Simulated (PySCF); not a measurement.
Isomers of C7H14GeO, mass 188.026 u with the commonest isotopes. Method: PBE0-D3(BJ)/def2-SVP geometry optimisation, gas phase in PySCF. One conformer each, none proved a minimum here; rigid rotors.

Question: Order these by rotational constant C, smallest first.
A. `[CH3:1][CH2:2][C@@H:3]1[CH:4]=[CH:5][C@H:6]([O:7][CH3:8])[GeH2:9]1` with C1–C2–C3–C4 -177°, C5–C6–O7–C8 173°, C2–C3–C4–C5 -133°, C4–C5–C6–O7 132°, C5–C6–Ge9–C3 -10°, C2–C3–Ge9–C6 133°
B. `[CH3:1][C@@:2]1([O:3][GeH3:4])[CH2:5][C@H:6]2[CH2:7][C@@H:8]1[CH2:9]2` with C1–C2–O3–Ge4 -79°
C. `[CH3:1][C@@H:2]1[CH2:3][C@H:4]([O:5][GeH3:6])[C:7]12[CH2:8][CH2:9]2` with C3–C4–O5–Ge6 80°

Answer: C (480.8 MHz), A (631.8 MHz), B (665.0 MHz).

Question: Order these by out-of-plane moment Σ m c² = (Ia + Ib − Ic)/2, largest first.
A. `[CH3:1][C@@:2]1([O:3][GeH3:4])[CH2:5][C@H:6]2[CH2:7][C@@H:8]1[CH2:9]2` with C1–C2–O3–Ge4 -79°
B. `[CH3:1][CH2:2][C@@H:3]1[CH:4]=[CH:5][C@H:6]([O:7][CH3:8])[GeH2:9]1` with C1–C2–C3–C4 -177°, C5–C6–O7–C8 173°, C2–C3–C4–C5 -133°, C4–C5–C6–O7 132°, C5–C6–Ge9–C3 -10°, C2–C3–Ge9–C6 133°
C. `[CH3:1][CH:2]([CH3:3])[O:4][GeH:5]1[CH2:6][CH:7]=[CH:8][CH2:9]1` with C1–C2–O4–Ge5 148°, C2–O4–Ge5–C6 -169°
D. `[CH3:1][C@@H:2]1[CH2:3][C@H:4]([O:5][GeH3:6])[C:7]12[CH2:8][CH2:9]2` with C3–C4–O5–Ge6 80°

Answer: C (81.63 u·Å²), A (73.54 u·Å²), D (41.57 u·Å²), B (39.57 u·Å²).

Question: Order these by rotational constant B, largest first.
A. `[CH3:1][C@@H:2]1[CH2:3][C@H:4]([O:5][GeH3:6])[C:7]12[CH2:8][CH2:9]2` with C3–C4–O5–Ge6 80°
B. `[CH3:1][C@@:2]1([O:3][GeH3:4])[CH2:5][C@H:6]2[CH2:7][C@@H:8]1[CH2:9]2` with C1–C2–O3–Ge4 -79°
C. `[CH3:1][CH2:2][C@@H:3]1[CH:4]=[CH:5][C@H:6]([O:7][CH3:8])[GeH2:9]1` with C1–C2–C3–C4 -177°, C5–C6–O7–C8 173°, C2–C3–C4–C5 -133°, C4–C5–C6–O7 132°, C5–C6–Ge9–C3 -10°, C2–C3–Ge9–C6 133°
D. `[CH3:1][CH:2]([CH3:3])[O:4][GeH:5]1[CH2:6][CH:7]=[CH:8][CH2:9]1` with C1–C2–O4–Ge5 148°, C2–O4–Ge5–C6 -169°

Answer: C (772.1 MHz), B (727.3 MHz), D (707.5 MHz), A (545.4 MHz).

```csv
SMILES,point group,Ia (u·Å²),Ib (u·Å²),Ic (u·Å²),κ,μa (D),μb (D),μc (D)
C[C@@H]1C[C@H]([O][GeH3])C12CC2,C1,207.67,926.60,1051.12,-0.93,0.45,0.87,0.58
CC[C@@H]1C=C[C@H](OC)[GeH2]1,C1,224.45,654.55,799.85,-0.83,0.33,0.43,0.82
C[C@@]1([O][GeH3])C[C@H]2C[C@@H]1C2,C1,212.14,694.92,759.98,-0.93,0.19,0.17,1.05
CC(C)[O][GeH]1[CH2]C=C[CH2]1,C1,204.86,714.31,755.91,-0.96,0.30,0.02,0.99
```

Timing: 4 timed runs behind this (PBE0-D3(BJ)/def2-SVP geometry optimisation; inputs of 23 atoms) needed 3.4 to 6.1 min of wall time each, on one thread of Arm Neoverse N1 or Arm Neoverse V2. The hosts were shared with other jobs, which can slow a run.
